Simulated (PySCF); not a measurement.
A species of formula C7H16N2 has this rotational fingerprint, computed with PBE0/pcSseg-1 in PySCF (dipole) on a GFN2-xTB geometry, gas phase:

| Quantity | Value |
| --- | --- |
| Rotational constants | A = 2805, B = 1033, C = 917.4 MHz |
| Dipole components | \|μa\| = 0.12 D, \|μb\| = 1.78 D, \|μc\| = 0.12 D |
| Inertial defect | -118.41 u·Å² |
| κ | -0.88 |

**Question.** Which structure is it? (One computed conformer of each.)
A. `[CH3:1]/[CH:2]=[N:3]\[N:4]([CH3:5])[C:6]([CH3:7])([CH3:8])[CH3:9]` with C2–N3–N4–C5 15°
B. `[CH3:1][CH2:2][CH2:3][N:4]1[NH:5][CH2:6][CH2:7][C@H:8]1[CH3:9]` with C1–C2–C3–N4 -65°, C2–C3–N4–N5 -67°, C3–N4–N5–C6 -102°, N4–N5–C6–C7 -36°, N5–C6–C7–C8 33°, C6–C7–C8–C9 -139°
C. `[CH3:1][CH2:2][N:3]1[NH:4][CH2:5][CH2:6][CH2:7][C@H:8]1[CH3:9]` with C1–C2–N3–N4 -131°, C2–N3–N4–C5 166°, N3–N4–C5–C6 61°, N4–C5–C6–C7 -54°, C5–C6–C7–C8 52°
D. `[CH2:1]=[CH:2][CH2:3][N:4]([CH2:5][CH2:6][CH3:7])[NH:8][CH3:9]` with C1–C2–C3–N4 -127°, C2–C3–N4–C5 -169°, C3–N4–C5–C6 173°, N4–C5–C6–C7 180°, C3–N4–N8–C9 -93°

**Answer.** A. It is C/C=N\N(C)C(C)(C)C, an asymmetric top, point group C1. The candidates at the same level (rigid rotor, commonest isotopes):

```json
{"SMILES": "C/C=N\\N(C)C(C)(C)C", "A (MHz)": "2805", "B (MHz)": "1033", "C (MHz)": "917.4", "μa (D)": "0.12", "μb (D)": "1.78", "μc (D)": "0.12", "Δ (u·Å²)": "-118.41", "point group": "C1", "rotor": "asymmetric top"}
{"SMILES": "CCN1NCCC[C@H]1C", "A (MHz)": "2444", "B (MHz)": "1332", "C (MHz)": "963.3", "μa (D)": "0.59", "μb (D)": "0.97", "μc (D)": "0.93", "Δ (u·Å²)": "-61.63", "point group": "C1", "rotor": "asymmetric top"}
{"SMILES": "C=CCN(CCC)NC", "A (MHz)": "3228", "B (MHz)": "793.3", "C (MHz)": "678.1", "μa (D)": "0.89", "μb (D)": "0.34", "μc (D)": "0.50", "Δ (u·Å²)": "-48.37", "point group": "C1", "rotor": "near-prolate asymmetric top"}
{"SMILES": "CCCN1NCC[C@H]1C", "A (MHz)": "2577", "B (MHz)": "1134", "C (MHz)": "915.3", "μa (D)": "1.68", "μb (D)": "0.04", "μc (D)": "0.32", "Δ (u·Å²)": "-89.60", "point group": "C1", "rotor": "asymmetric top"}
```

`C=CCN(CCC)NC` has C 26 % too low; `CCN1NCCC[C@H]1C` has B 29 % too high; `CCCN1NCC[C@H]1C` has B 10 % too high. No structure here is proved a minimum.

Cost: 4 timed runs behind this (PBE0/pcSseg-1 NMR shielding; inputs of 25 atoms) took 46 s to 2.3 min of wall time each, on one thread of Arm Neoverse V1 (where recorded). Some hosts were shared, so the times are rough.
